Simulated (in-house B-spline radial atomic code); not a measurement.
Radial electron density of Ra¹⁹⁺, [Xe] 4f14 5d1. Computed with a radial B-spline atomic code at the basis-set limit: Dirac-Hartree-Fock, average of configuration, Fermi nucleus of rms radius 5.7211 fm.

Columns: r (bohr), 4πr²n(r) (electrons per bohr), bar.

```
 0.00034    3.768 #
0.000417    5.135 #
 0.00051     6.93 ##
0.000624    9.306 ##
0.000764    12.44 ###
0.000935     16.5 ####
 0.00114    21.61 ######
  0.0014    28.34 #######
 0.00171    36.51 ##########
  0.0021    46.74 ############
 0.00257    58.68 ###############
 0.00314    72.19 ###################
 0.00384    86.94 #######################
  0.0047      102 ###########################
 0.00576    115.9 ##############################
 0.00705    126.7 #################################
 0.00862    132.6 ###################################
  0.0106    132.7 ###################################
  0.0129    127.8 #################################
  0.0158    120.8 ################################
  0.0193    117.3 ###############################
  0.0237    122.6 ################################
   0.029      138 ####################################
  0.0355    157.2 #########################################
  0.0434      168 ############################################
  0.0531    161.7 ##########################################
   0.065    143.7 ######################################
  0.0796    133.5 ###################################
  0.0974    144.3 ######################################
   0.119    160.4 ##########################################
   0.146    151.8 ########################################
   0.178    118.5 ###############################
   0.218    96.07 #########################
   0.267    104.2 ###########################
   0.327    111.7 #############################
     0.4    90.02 ########################
    0.49    55.57 ###############
     0.6    33.91 #########
   0.734    23.34 ######
   0.898    13.54 ####
     1.1    5.057 #
    1.35    1.054 
    1.65   0.1178 
    2.02 0.006058 
    2.47 0.000131 
    3.02 9.665e-07
```

On this grid the curve has 4 maxima, near 0.0106, 0.0434, 0.119, 0.327 bohr.

The 5d5/2 radial function P(r) = rR(r), positive near the nucleus, with its small component Q(r) (sign convention: Q ≈ (P' + κP/r)/2c):

| r (bohr) | P | Q |
| --- | --- | --- |
| 0.00576 | 0.001906 | -0.0002039 |
| 0.00862 | 0.005722 | -0.0006095 |
| 0.0129 | 0.0165 | -0.001749 |
| 0.0193 | 0.0448 | -0.004723 |
| 0.029 | 0.1122 | -0.0118 |
| 0.0434 | 0.2429 | -0.02564 |
| 0.065 | 0.4249 | -0.04611 |
| 0.0974 | 0.5108 | -0.06189 |
| 0.146 | 0.2122 | -0.04963 |
| 0.218 | -0.46 | -0.003911 |
| 0.327 | -0.6964 | 0.03264 |
| 0.49 | 0.2127 | 0.01878 |
| 0.734 | 1.228 | -0.01276 |
| 1.1 | 0.9582 | -0.01609 |
| 1.65 | 0.2174 | -0.004047 |
| 2.47 | 0.01003 | -0.0001944 |

A run of the calculation behind this took 0.99 s of wall time on one thread (processor not recorded).
